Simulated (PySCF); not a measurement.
**Excitation energy of Am by level of theory**

Am [Rn] 5f7 7s2 (8S) → Am [Rn] 5f6 6d1 7s2 (high-spin determinant), as a difference of total energies. Calculation: PySCF 2.14, in cc-pVDZ-X2C (9s8p6d4f1g, 100 functions); scalar relativity by spin-free X2C-1e. Correlated levels: valence: [Xe] 4f14 5d10 frozen. The calculations carry no spin-orbit coupling.

```tsv
method	excitation energy (eV)
UHF	1.636
MP2 (valence)	3.007
SCS-MP2 (valence)	2.423
CCSD (valence)	2.556
CCSD(T) (valence)	2.592
```

Task: How much does correlation contribute at CCSD(T) (valence)?

Result: 2.592 − (1.636) = 0.956 eV, measured against UHF.

A first-order spin-orbit estimate (lowest level to lowest level, LS coupling) adds -0.992 eV.

The coupled-cluster amplitudes are large for the upper state (T1 above 0.03 or a double amplitude above 0.15), so a single reference is strained.

One determinant can mix LS terms or lose the atom's symmetry, so its energy needn't be that of a pure term.
